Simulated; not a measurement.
Species: Rf3+. Configuration: [Rn] 5f14 7s0.75 6f0.25 (fractional occupations, a model configuration).

Method: Dirac Kohn-Sham, BLYP, spin-unpolarised, spherical densities, finite nucleus; open shells fill j = l - 1/2 first; Fermi nuclear charge, rms radius 5.95 fm (estimated from 0.836 A^(1/3) + 0.57 fm); computed with a radial shooting solver on a logarithmic mesh with Libxc functionals.

Energy parts (eV):
| part | energy |
|---|---|
| total | -1053428.15 |
| kinetic | 1397498.34 |
| electron-nucleus | -2816510.47 |
| Hartree | 382085.07 |
| exchange-correlation | -16501.10 |

Orbitals (lengths in bohr, moments of r in powers of bohr; <r^-3> diverges for s and p1/2):
\begin{tabular}{lrrrr}
orbital & occ. & eigenvalue (eV) & <r^-3> & small-component weight \\ \hline
1s1/2 & 2 & -157161.7 & - & 1.71e-01 \\
2s1/2 & 2 & -30856.76 & - & 4.13e-02 \\
2p1/2 & 2 & -29948.67 & - & 4.17e-02 \\
2p3/2 & 4 & -22755.49 & 55720 & 3.32e-02 \\
3s1/2 & 2 & -8103.467 & - & 1.44e-02 \\
3p1/2 & 2 & -7672.289 & - & 1.44e-02 \\
3p3/2 & 4 & -5962.887 & 14610 & 1.19e-02 \\
3d3/2 & 4 & -5285.929 & 2632 & 1.18e-02 \\
3d5/2 & 6 & -4968.373 & 1864 & 1.12e-02 \\
4s1/2 & 2 & -2228.264 & - & 5.49e-03 \\
4p1/2 & 2 & -2023.592 & - & 5.40e-03 \\
4p3/2 & 4 & -1551.473 & 4121 & 4.42e-03 \\
4d3/2 & 4 & -1229.972 & 715.6 & 4.20e-03 \\
4d5/2 & 6 & -1148.289 & 490.6 & 3.98e-03 \\
4f5/2 & 6 & -724.6891 & 129.6 & 3.63e-03 \\
4f7/2 & 8 & -701.4796 & 119.1 & 3.54e-03 \\
5s1/2 & 2 & -549.3658 & - & 1.97e-03 \\
5p1/2 & 2 & -462.3070 & - & 1.86e-03 \\
5p3/2 & 4 & -335.6597 & 1097 & 1.48e-03 \\
5d3/2 & 4 & -208.5280 & 165.9 & 1.24e-03 \\
5d5/2 & 6 & -190.0400 & 111.1 & 1.16e-03 \\
6s1/2 & 2 & -105.5687 & - & 4.94e-04 \\
6p1/2 & 2 & -78.3120 & - & 4.07e-04 \\
6p3/2 & 4 & -57.3591 & 168.5 & 2.79e-04 \\
5f5/2 & 6 & -47.7339 & 17.63 & 6.96e-04 \\
5f7/2 & 8 & -44.7279 & 15.69 & 6.61e-04 \\
7s1/2 & 0.75 & -28.6189 & - & 9.16e-05 \\
6f5/2 & 0.25 & -10.7154 & 0.3986 & 2.77e-05 \\
6f7/2 & 0 & -10.6467 & 0.3896 & 2.80e-05 \\
\end{tabular}

The highest occupied level is 6f5/2 at -10.715 eV. The electron density at the nucleus is 1.719e+07 e/bohr^3. Summed over all electrons, <r^2> = 54.83 bohr^2, which gives a Langevin (diamagnetic) susceptibility term of -43.4 x 10^-6 cm^3/mol. The density falls to 0.001 e/bohr^3 at r = 3.89 bohr.

Timing: the run behind this took 0.29 s of wall time on one thread of Arm Neoverse N1. The host was shared with other jobs.
